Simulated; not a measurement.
Relaxation of a periodic cell of 33 atoms, B16SN16 (surface hBN monolayer, adsorbate S), to a largest force component of 0.03 eV/Å in at most 60 steps.

Level of theory: DFT LDA, scalar-relativistic, plane waves, PAW. Settings: cutoff 420 eV, k mesh 1x1x1, gaussian smearing 0.05 eV, spin collinear.

```xyz
33
Lattice="10.0400 0.0000 0.0000 -5.0200 8.6949 0.0000 0.0000 0.0000 13.0000" Properties=species:S:1:pos:R:3:forces:R:3
B 0.000 0.000 1.000 -0.05 -0.13 0.02
N 1.255 0.725 1.000 0.08 0.20 -0.02
B -1.255 2.174 1.000 0.02 0.01 -0.01
N 0.000 2.898 1.000 -0.02 -0.02 -0.29
B -2.510 4.347 1.000 -0.13 0.02 0.02
N -1.255 5.072 1.000 0.21 -0.03 -0.02
B -3.765 6.521 1.000 -0.12 -0.07 0.02
N -2.510 7.246 1.000 0.11 0.06 -0.01
B 2.510 0.000 1.000 -0.02 -0.10 0.02
N 3.765 0.725 1.000 -0.04 0.13 0.00
B 1.255 2.174 1.000 -0.52 -0.39 0.06
N 2.510 2.898 1.000 -0.03 -1.37 -1.35
B 0.000 4.347 1.000 -0.61 -0.25 0.05
N 1.255 5.072 1.000 -1.23 0.68 -1.39
B -1.255 6.521 1.000 -0.10 0.04 0.02
N 0.000 7.246 1.000 0.09 -0.10 0.00
B 5.020 0.000 1.000 0.06 0.03 0.00
N 6.275 0.725 1.000 -0.04 -0.03 -0.01
B 3.765 2.174 1.000 0.54 -0.25 0.01
N 5.020 2.898 1.000 -0.18 -0.18 0.03
B 2.510 4.347 1.000 1.12 0.64 1.35
N 3.765 5.072 1.000 1.38 0.79 -1.70
B 1.255 6.521 1.000 0.05 0.60 0.01
N 2.510 7.246 1.000 -0.24 -0.07 0.03
B 7.530 0.000 1.000 0.04 0.05 0.02
N 8.785 0.725 1.000 -0.04 0.00 -0.01
B 6.275 2.174 1.000 0.06 0.01 0.02
N 7.530 2.898 1.000 -0.02 -0.04 -0.01
B 5.020 4.347 1.000 -0.34 0.46 -0.12
N 6.275 5.072 1.000 0.17 0.00 0.03
B 3.765 6.521 1.000 0.23 -0.52 -0.12
N 5.020 7.246 1.000 0.09 0.14 0.03
S 2.183 4.168 2.910 -0.53 -0.32 3.33
```

Question: Where does it end, and by what steps?

Answer: It converged. Limits of this set-up: coarse k mesh, slab without dipole correction. After 7 steps the energy has fallen by 0.791 eV; S33 moved furthest, 0.42 Å.

| step | energy less start (eV) | largest force component (eV/Å) | accepted |
| --- | --- | --- | --- |
| 0 | 0.0000 | 3.329 | yes |
| 1 | -0.6873 | 1.093 | yes |
| 2 | -0.7679 | 0.405 | yes |
| 3 | -0.7772 | 0.290 | yes |
| 4 | -0.7827 | 0.133 | yes |
| 5 | -0.7870 | 0.074 | yes |
| 6 | -0.7899 | 0.035 | yes |
| 7 | -0.7905 | 0.015 | yes |

```xyz
33
Lattice="10.0400 0.0000 0.0000 -5.0200 8.6949 0.0000 0.0000 0.0000 13.0000" Properties=species:S:1:pos:R:3
B 0.001 0.000 0.960
N 1.256 0.725 0.968
B -1.256 2.173 0.962
N -0.003 2.897 0.964
B -2.510 4.349 0.959
N -1.255 5.073 0.968
B -3.762 6.524 0.953
N -2.506 7.249 0.967
B 2.512 0.001 0.976
N 3.769 0.725 0.987
B 1.247 2.169 0.997
N 2.512 2.887 1.038
B -0.009 4.344 0.997
N 1.246 5.080 1.038
B -1.253 6.523 0.976
N 0.002 7.250 0.987
B 5.024 0.002 0.986
N 6.277 0.726 0.988
B 3.776 2.168 1.014
N 5.022 2.901 1.001
B 2.530 4.359 1.178
N 3.783 5.083 0.972
B 1.255 6.534 1.014
N 2.513 7.247 1.001
B 7.533 0.001 0.985
N 8.786 0.725 0.966
B 6.277 2.176 0.985
N 7.530 2.899 0.966
B 5.024 4.356 0.971
N 6.281 5.075 0.950
B 3.774 6.520 0.971
N 5.026 7.250 0.950
S 2.101 4.109 3.318
```

Whether the end is a true minimum wasn't checked by a vibrational analysis.

Time of the run: 58 s on 2 threads of Intel(R) Xeon(R) Platinum 8488C (Sapphire Rapids), with other jobs on the host, peak memory 1.1 GiB.
